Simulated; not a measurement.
Values are calculated unless marked as measured or tabulated.
Ac2+, 87 electrons, occupied as [Rn] 6d1 (not the ground configuration). Level of theory: scalar-relativistic Kohn-Sham, r2SCAN, spin-polarised, spherical densities, finite nucleus; open shells are filled with parallel spins first (spin-orbit coupling, left out, can overturn this in heavy ions); meta-GGA in the generalised Kohn-Sham scheme; Fermi nuclear charge, rms radius 5.6697 fm (a radial shooting solver on a logarithmic mesh with Libxc functionals).

Normalised radial functions P(r) = r R(r), r in bohr:

r	6s up	6p down	7s up
0.0009066	0.0533	0.0015	0.0227
0.001249	0.0655	0.0026	0.0279
0.001706	0.0789	0.0042	0.0337
0.002349	0.0935	0.0071	0.0399
0.003209	0.1069	0.0116	0.0456
0.004384	0.1168	0.0188	0.0498
0.006037	0.1187	0.0304	0.0506
0.008248	0.1063	0.0473	0.0453
0.01136	0.0717	0.0719	0.0305
0.01552	0.0119	0.1023	0.0051
0.02137	-0.0712	0.1344	-0.0304
0.02919	-0.1498	0.1523	-0.0639
0.0402	-0.1788	0.1320	-0.0762
0.05493	-0.1032	0.0500	-0.0439
0.07564	0.0812	-0.0900	0.0348
0.1033	0.2417	-0.2023	0.1031
0.1423	0.1742	-0.1555	0.0737
0.1944	-0.1456	0.0837	-0.0630
0.2656	-0.3565	0.2927	-0.1512
0.3658	-0.0605	0.1477	-0.0213
0.4997	0.4415	-0.2720	0.1902
0.6881	0.3991	-0.4387	0.1516
0.9401	-0.2938	-0.0236	-0.1585
1.295	-0.8937	0.6091	-0.3393
1.769	-0.8504	0.8530	-0.0942
2.436	-0.4340	0.6196	0.3749
3.327	-0.1234	0.2648	0.6135
4.582	-0.0157	0.0595	0.4819
6.26	-0.0008	0.0065	0.2034
8.621	0.0000	0.0002	0.0398
11.78	0.0000	0.0000	0.0033

6s up: eigenvalue -53.946 eV, 5 radial nodes at r = 0.0163, 0.0666, 0.171, 0.379, 0.837 bohr, <r> = 1.61 bohr, 90 % of the charge inside 2.30 bohr. 6p down: eigenvalue -32.747 eV, 4 radial nodes at r = 0.0622, 0.177, 0.411, 0.951 bohr, <r> = 1.94 bohr, 90 % of the charge inside 2.79 bohr. 7s up (empty): eigenvalue -13.642 eV, 6 radial nodes at r = 0.0163, 0.0666, 0.171, 0.377, 0.812, 1.89 bohr, <r> = 3.76 bohr, 90 % of the charge inside 5.33 bohr.

Run time: the run behind this took 0.36 s on one thread (processor not recorded).
